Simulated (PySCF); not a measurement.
Geometry (Å), X unknown:
```csv
atom,x,y,z
X1,0.00,0.00,0.00
C2,-0.01,0.00,2.01
O3,-0.02,0.00,3.15
C4,0.01,0.00,-2.01
O5,0.02,0.01,-3.15
C6,2.01,0.01,0.01
O7,3.15,0.01,0.01
C8,-2.01,-0.01,-0.01
O9,-3.15,-0.01,-0.01
C10,-0.01,2.01,0.00
O11,-0.02,3.15,0.01
C12,0.01,-2.01,0.00
O13,0.02,-3.15,0.00
```

Total charge 0, multiplicity 1, GFN2-xTB geometry.

GIAO shieldings of the other atoms, PBE0, x2c-SVPall-2c with free s on X and x2c-SVPall-2c elsewhere, two-component X2C with screened spin–orbit coupling, gas phase (PySCF).

| atoms | spin-free (ppm) | with spin–orbit (ppm) |
| --- | --- | --- |
| O3/O5/O7/O9/O11/O13 | -25.4 | -28.1 |
| C2/C4/C6/C8/C10/C12 | 1.8 | 16.5 |

The difference holds spin–orbit coupling.

**Question.** What is X, and roughly what is its own shielding with spin–orbit coupling?

**Answer.** X is tungsten (W); σ = 9186 ppm at X1. The compound is SMILES [O+]#[C-]->[W](<-[C-]#[O+])(<-[C-]#[O+])(<-[C-]#[O+])(<-[C-]#[O+])<-[C-]#[O+], C₆O₆W.

Of two timed runs behind this (inputs of 13 atoms), the shorter took 4 min of wall time and the longer 14 min, on one thread of Arm Neoverse V2. The hosts were shared with other jobs.
